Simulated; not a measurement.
Reactions of CH$_{8}$BClSi$_{2}$ (`C[SiH](Cl)B[SiH3]`).

Calculated with an electronic-structure code (gas phase, PBE0-D4/def2-TZVP geometries, no zero-point term in ΔE). CCSD(T)/CBS is the MP2 limit (def2-TZVPP, def2-QZVPP) plus CCSD(T) − MP2 in def2-TZVPP, frozen cores. This one scheme is used for every species. def2 core potentials past Kr. For Sb outer-core shells are correlated without core-valence functions, which leaves a few kJ/mol of doubt a bond. Each species was taken in one conformer, which may not be the lowest.

Task: Order these by ΔE at CCSD(T)/CBS, lowest first. (Best estimate.)
A. `C[SiH](Cl)B[SiH3]` → `CB[SiH2][SiH2]Cl`
B. `C[SiH](Cl)B[SiH3]` + `FC1NCO1` → `FC1OCN1[SiH3]` + `B[SiH](C)Cl`
C. `C[SiH](Cl)B[SiH3]` + BH₃ → `B[SiH](C)B[SiH3]` + HCl
D. `C[SiH](Cl)B[SiH3]` + stibine → `[CH3][SbH2]` + `[SiH3]B[SiH2]Cl`
E. `C[SiH](Cl)B[SiH3]` + H₂ → `C[SiH2]B[SiH3]` + HCl

Result: B (-54.6 kJ/mol), A (-21.6 kJ/mol), D (+28.5 kJ/mol), E (+84.5 kJ/mol), C (+114.1 kJ/mol).

Largest T1 diagnostic: 0.015, for `B[SiH](C)B[SiH3]`.

Wall times of runs on species here: CCSD(T)/def2-TZVPP single point (13 runs), 0.1 s to 8.3 min each. They ran on 2 to 4 threads of various Arm Neoverse and Intel Xeon processors (where recorded). Some shared hosts; development build.
